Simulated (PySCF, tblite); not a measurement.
Isomers of C2H8F2Si2, one GFN2-xTB conformer each. Single-point energies are computed at PBE0/pcSseg-1 (PySCF, gas phase, no added dispersion term), electronic only.

```tsv
SMILES	GFN2-xTB relative energy (kJ/mol)
C[C@@H](F)[SiH2][SiH2]F	180.7
F[SiH2]C[C@H](F)[SiH3]	164.6
C[Si@@H](F)C[SiH2]F	0.0
```

Conformers: `[CH3:1][C@@H:2]([F:3])[SiH2:4][SiH2:5][F:6]` with C1–C2–Si4–Si5 -163°, C2–Si4–Si5–F6 -170°; `[F:1][SiH2:2][CH2:3][C@H:4]([F:5])[SiH3:6]` with F1–Si2–C3–C4 -66°, Si2–C3–C4–F5 -60°; `[CH3:1][Si@@H:2]([F:3])[CH2:4][SiH2:5][F:6]` with C1–Si2–C4–Si5 70°, Si2–C4–Si5–F6 -54°.

Problem. What does PBE0/pcSseg-1 give for the same structures?

Solution. 
```csv
SMILES,PBE0/pcSseg-1 E (Eh),PBE0/pcSseg-1 (kJ/mol),GFN2-xTB (kJ/mol),point group
C[Si@@H](F)C[SiH2]F,-859.25975,0.0,0.0,C1
F[SiH2]C[C@H](F)[SiH3],-859.15452,276.3,164.6,C1
C[C@@H](F)[SiH2][SiH2]F,-859.15407,277.5,180.7,C1
```

Both levels put the same isomer lowest; measured from each level's own lowest isomer, the values differ by up to 111.7 kJ/mol (F[SiH2]C[C@H](F)[SiH3]: 164.6 against 276.3). As drawn, the highest has an Si–Si bond, which the lowest lacks. Neighbours about 10 kJ/mol apart or less (F[SiH2]C[C@H](F)[SiH3] and C[C@@H](F)[SiH2][SiH2]F) can change places with a better method, another conformer or zero-point energy.

Problem. Which frontier levels, dipoles and rotational constants go with these structures?

Solution. 
```csv
SMILES,"HOMO (eV, PBE0/pcSseg-1)",LUMO (eV),dipole (D),"A, B, C (MHz)"
C[Si@@H](F)C[SiH2]F,-8.87,0.13,1.21,"3953, 1213, 993.4"
F[SiH2]C[C@H](F)[SiH3],-8.09,0.20,1.96,"4690, 986.5, 941.0"
C[C@@H](F)[SiH2][SiH2]F,-8.28,-0.91,2.23,"5185, 1014, 885.7"
```

Problem. What happens when harmonic zero-point energies from GFN2-xTB frequencies are added?

Solution. 
```csv
SMILES,ZPE (kJ/mol),electronic (kJ/mol),with ZPE (kJ/mol)
C[Si@@H](F)C[SiH2]F,246.0,0.0,0.0
F[SiH2]C[C@H](F)[SiH3],235.0,276.3,265.3
C[C@@H](F)[SiH2][SiH2]F,241.0,277.5,272.5
```

The zero-point energies span 11.0 kJ/mol. The order is unchanged.

Wall times with 14 atoms in the input: PBE0/pcSseg-1 NMR shielding in PySCF (3 runs), 16 to 22 s each. They ran on one thread of Arm Neoverse V1 or Arm Neoverse V2. The times give a sense of scale. The hosts were shared, so the times are rough.
